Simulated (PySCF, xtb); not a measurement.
In(Cl)(OH)2(NH3) (ClH₅InNO₂), SMILES N.[OH][In]([Cl])[OH] (of its parts, which are bonded in the computed structure), neutral, multiplicity 1.

GFN2-xTB in xtb at its own geometry gives an orbital gap of 4.02 eV and a dipole moment of 4.73 D.

Geometry optimised at B3LYP-D3(BJ)/def2-SVP. The structure was generated by enumeration; whether it is a known compound was not checked. The def2 effective core potentials stand for the cores of In; spin–orbit coupling is left out. One conformer was computed; it need not be the lowest.

Problem. What does PBE0/def2-TZVP run with PySCF give? (An estimate is asked for; the answer gives what the named calculation found.)

Solution. gap 6.72 eV (levels -8.03 and -1.31 eV), dipole 3.56 D.
